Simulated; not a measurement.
CH5ClFInSi, SMILES `[F][InH][CH]([SiH3])Cl`. The species carries charge 0 and has multiplicity 1. In: def2 effective core potential.

```xyz
10

F    -0.889   -1.359   -2.039
In    0.771   -0.356   -1.730
C     0.640    0.476    0.253
Si   -0.818   -0.138    1.266
Cl    0.461    2.248   -0.067
H     1.806   -0.304   -3.074
H     1.581    0.355    0.792
H    -0.616   -1.594    1.499
H    -2.080    0.100    0.529
H    -0.855    0.573    2.571
```

Task: What are the harmonic wavenumbers in cm⁻¹ at PBE0-D4/def2-TZVP (finite differences of forces, unscaled)? (Estimate.)

Result: The calculation gave: 20, 75, 105, 139, 173, 210, 385, 437, 455, 573, 582, 670, 729, 793, 917, 929, 947, 992, 1159, 1887, 2220, 2226, 2265, 3114.

Task: Is this a minimum?

Result: Yes, all 24 modes are real.

Task: Give the ideal-gas thermochemistry at 298.15 K and 1 bar (rigid rotor, harmonic oscillator; point group C1, symmetry number 1).

Result: Zero-point energy 131.6 kJ/mol; H(298) − E = 157.1 kJ/mol; entropy 408.7 J/(mol·K), of which translation 175.8, rotation 123.1, vibration 109.8; G(298) − E = 35.3 kJ/mol. Modes under 100 cm⁻¹ are hindered rotations or soft bends, so the harmonic entropy is rough.

Task: And at 400, 500, 600, 800 and 1000 K?

Result: 
```csv
T (K),H − E (kJ/mol),S (J/mol/K),G − E (kJ/mol)
400,171.0,448.7,-8.5
500,186.4,482.9,-55.1
600,203.0,513.1,-104.9
800,239.0,564.8,-212.9
1000,277.6,607.9,-330.2
```

Wall-clock times of runs on this molecule (10 atoms): PBE0-D4/def2-TZVP relaxation, 40 s; PBE0-D4/def2-TZVP vibrational analysis, 2.4 min. They ran on 4 threads of Intel Xeon Platinum 8488C. The hosts were shared, so the times are rough. The program was a development build.
